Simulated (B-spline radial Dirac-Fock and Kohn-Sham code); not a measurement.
**Auger decay of the 2p3/2 hole in Th⁵⁺**

System: Th⁵⁺, configuration [Xe] 4f14 5d10 6s2 6p5.

The computed values come from an atomic code on a B-spline grid: independent-particle rates on relativistic LDA orbitals of the hole state (multipoles up to L = 3, Coulomb Auger matrix elements, transition energies from Dirac-Fock). Kinetic energies are configuration averages from the vacuum level; the two-hole energies are estimated from single-hole states.

```tsv
transition	kinetic energy (eV)	width (meV)	share (%)
L3-M1M3	6918.6	136	3.0
L3-M2M3	7259.9	233	5.2
L3-M3M3	8047.4	265	5.9
L3-M3M4	8601.5	301	6.7
L3-M3M5	8766.7	389	8.7
L3-M4M5	9310.3	824	18.4
L3-M5M5	9472.6	517	11.5
L3-M4N5	12017.4	129	2.9
L3-M5N4	12137.4	158	3.5
L3-M5N5	12177.4	187	4.2
```

The listed channels hold 70 % of the non-radiative rate. Summed by principal shells, of 4.48 eV in all: LMM 64.1 %, LMN 27.0 %, LMO 4.8 %, LNN 2.6 %, LNO 1.0 %, LMP 0.4 %.
